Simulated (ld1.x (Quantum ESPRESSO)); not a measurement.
## Pseudopotential generation for Po (Z = 84): PAW, LDA (PZ), scalar-relativistic.

* Element: Po
* Generator: ld1.x (Quantum ESPRESSO) 7.5
* Type: PAW
* Functional: LDA (PZ)
* Relativity: scalar-relativistic
* Frozen core: [Xe] 4f14 5d10
* Valence charge: 6
* Reference configuration: 6s1.75 6p4.25
* Partial waves: 6s (bound): rcut 1.55, rcutus 1.85 bohr; 6s channel at 4.1 Ry: rcut 1.55, rcutus 1.85 bohr; 6p (bound): rcut 1.95, rcutus 2.35 bohr; 6p channel at 3.9 Ry: rcut 1.95, rcutus 2.35 bohr
* Local potential: all-electron potential smoothed inside 2.25 bohr (lloc = -1)
* Core correction: Bessel-smoothed model core, default radius (core density twice the valence density)
* Augmentation charge: PSQ, inside the norm-conserving radii

All-electron outer shells of the reference configuration (LDA (PZ), scalar-relativistic, ld1.x):

```tsv
shell	level (eV)	outermost node (bohr)	outermost maximum (bohr)
5p	-106.70	0.47	0.83
5d	-33.73	0.50	0.99
6s	-17.45	0.96	1.79
6p	-5.98	1.11	2.30
```

Does this generation succeed?

No. ld1.x (Quantum ESPRESSO) 7.5 stopped with "new_paw_hamiltonian: negative rho": the spherical valence density built from the smooth waves and the augmentation charge turned negative at some radius.

Run time: the run behind this lasted 0.22 s of wall time on one thread (processor not recorded).
